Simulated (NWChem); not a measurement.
|  | SMILES | formula | geometry optimised at |
|---|---|---|---|
| A | N[SiH2]C[SiH3] | CH9NSi2 | B3LYP/6-31G* (spherical d) |
| B | C[SiH2]O[SiH3] | CH8OSi2 | PBE0/def2-SVP |
| C | O=C1O[SiH2]O1 | CH2O3Si | PBE-D3(BJ)/def2-SVP |
| D | [SiH2]([SiH2]Cl)Cl | Si2H4Cl2 | PBE0/def2-SVP |

Rank by solvation free energy in water, lowest first, as NWChem gives it at M05-2X/6-31G* with SMD on gas-phase geometries. Flexible species stand in one conformer each, which need not be the lowest.

C (-6.3 kcal/mol), A (-0.2 kcal/mol), D (0.5 kcal/mol), B (2.5 kcal/mol)
